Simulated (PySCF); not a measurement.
Heteroatom series: thiophene-heterole dimer. Isolated molecules, 0 K electronic values unless said otherwise. One relaxed conformer stands for each flexible species; it need not be the lowest. Strings in code marks are SMILES.

The four lowest singlet excitations (Tamm–Dancoff). Method: ωB97X-D3(BJ)/def2-TZVP // PBE0-D3(BJ)/def2-SVP (PySCF 2.14.0). Excitations are Tamm–Dancoff values on a coarser integration grid. The basis has no diffuse functions, so Rydberg states are missing or too high.

```csv
state,energy (eV),wavelength (nm),oscillator strength
S1,4.31,287,0.488
S2,5.27,235,0.058
S3,5.42,229,0.000
S4,5.67,219,0.132
```

**Question.** Identify which member gives these states.
(A) `c1csc(-c2ccc[se]2)c1` (S–C–C–Se torsion 180°)
(B) `C1=[CH][GaH][C](c2cccs2)=C1` (Ga–C–C–S torsion 180°)
(C) `C=C1C=CC=C1c1cccs1` (C–C–C–S torsion 143°)
(D) `c1csc(-c2cccs2)c1` (S–C–C–S torsion 180°)

**Answer.** A, `c1csc(-c2ccc[se]2)c1` (S–C–C–Se torsion 180°)
